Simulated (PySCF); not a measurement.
NMR data simulated for an unnamed compound:

1H NMR (400 MHz, computed): δ 7.78 (d, 2H), 7.51 (m, 2H), 7.50 (m, 1H), 5.23 (s, 2H), 4.88 (s, 3H), -0.50 (br s, 1H).

13C{1H} NMR (computed): δ 140.2 (CH), 139.2 (C), 136.1 (CH), 133.5 (CH).

PySCF 2.14 calculation with geometry: PBE0-D3(BJ)/def2-SVP and shielding tensors at PBE0/pcSseg-1 (GIAO); isolated molecule, a single conformation, non-relativistic Hamiltonian, rapidly exchanging positions averaged.

Shifts are taken against calculated references (same method and geometry level): 1H (σ = 31.27 ppm) and 13C (σ = 184.41 ppm) vs TMS.

Task: Which of these does the molecule contain: an NH or NH2 group, a Si–H bond, a benzene ring, a non-aromatic C=C double bond, an OH group, a tert-butyl group?

Result: 
- An NH or NH2 group: yes (δH -0.50 (br s)).
- A Si–H bond: yes (δH 4.88 (s)).
- A benzene ring: yes.
- A non-aromatic C=C double bond: no.
- An OH group: no.
- A tert-butyl group: no.

The data belong to `[SiH3]N[SiH2]c1ccccc1`, C$_{6}$H$_{11}$NSi$_{2}$; they needn't prove each group on their own.

Carbon signals by region: 4 in the sp2 and nitrile region (100–160 ppm).

OH and NH positions are those of a molecule without intermolecular hydrogen bonds; in solution they move with solvent, concentration and temperature, and exchange usually removes their couplings. Shifts are as computed. Against solution values, carbons near 30 ppm lie about +2 ppm off and those near 130 ppm about +5 ppm. Of 1211 compounds with measured shifts, 218 miss one by over three times the rms of a fit or turn the order of signals round; such compounds aren't used in these exercises. Multiplicities follow the n + 1 count of equivalent neighbours, as no J values were calculated; m marks all less simple cases, F and P coupling included.

Run time: the PBE0/pcSseg-1 NMR shielding run behind this (20 atoms in its input) took 55 s of wall time on one thread of Arm Neoverse V1, with a peak memory of 1 GiB. The host was shared with other jobs, which can slow a run.
